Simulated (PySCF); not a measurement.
Property card for `[Cl][Sb]([Cl])[Cl]`

SbCl3.
Z-matrix (Å and degrees, PBE0-D3(BJ)/def2-SVP geometry), rows numbered from 1:
```
Sb
Cl  1  2.3650
Cl  1  2.3616  2   98.30
Cl  1  2.3605  2   97.55  3    99.14
```

PBE0-D3(BJ)/def2-SVP geometry optimisation, gas phase, def2 core potentials past Kr (PySCF):

| Quantity | Value |
| --- | --- |
| Point group | C3v |
| Rotational constants A, B, C | 1.706, 1.689, 1.138 GHz |

From PBE0/def2-SVPD ground state, ΔSCF and vertical TDDFT (core frozen in the response) (PySCF):

| Property | Result |
| --- | --- |
| Dipole moment | 2.79 D |
| HOMO energy | -8.76 eV |
| LUMO energy | -2.27 eV |
| HOMO–LUMO gap | 6.49 eV |
| Lowest singlet excitation | 5.43 eV (228 nm, f = 0.041) |
| Strongest line among the 10 lowest singlet transitions | S2/S3 at 5.46 eV (227 nm, f = 0.086 summed over these states) |
| Lowest triplet excitation (Tamm–Dancoff) | 4.46 eV |
| Static isotropic polarisability | 84.3 au |
| Vertical ionisation energy | 10.69 eV |
| Vertical electron affinity | 0.56 eV |

From B3LYP/pcSseg-1 (def2-TZVP on Sb) ground state and GIAO shieldings (PySCF):

| Property | Result |
| --- | --- |
| Isotropic shieldings of nuclei other than C and H, by class | 630 (Cl2/Cl3/Cl4) ppm |

Monoisotopic mass from the formula: 225.8104 u.

The rotational constants are those of an oblate symmetric top; the small spread among constants that symmetry makes equal is optimisation noise. The principal polarisabilities are 70.2, 91.1 and 91.6 au; their mean is the isotropic value. With B = h/(8π²I), that is 505.379 GHz u Å² over I, the principal moments of inertia are 296.2, 299.3 and 444.0 u Å² (most abundant isotopes); the inertial defect Ic − Ia − Ib is -151.5 u Å² (zero for a rigid planar frame, negative otherwise). A dipole of 2.79 D is allowed in C3v, and pure rotational transitions are dipole-allowed. From the two ΔSCF values, the fundamental gap I − A is 10.13 eV and the Mulliken electronegativity (I + A)/2 is 5.63 eV. The ΔSCF ionisation energy exceeds −ε(HOMO) by 1.93 eV with PBE0. −ε(LUMO) is 2.27 eV against a ΔSCF electron affinity of 0.56 eV. In atomic units the dipole is 1.10 e·bohr (1 au = 2.5417 D).

Atoms past krypton carry effective core potentials; spin–orbit coupling is left out. Atoms bound to Sb lack the heavy atom's spin–orbit term in their shielding, so their NMR values are less reliable.

For the NMR shielding job (B3LYP/pcSseg-1 (def2-TZVP on Sb)), time: 6.8 s wall. Hardware: one thread, Arm Neoverse V2, no GPU, shared host.
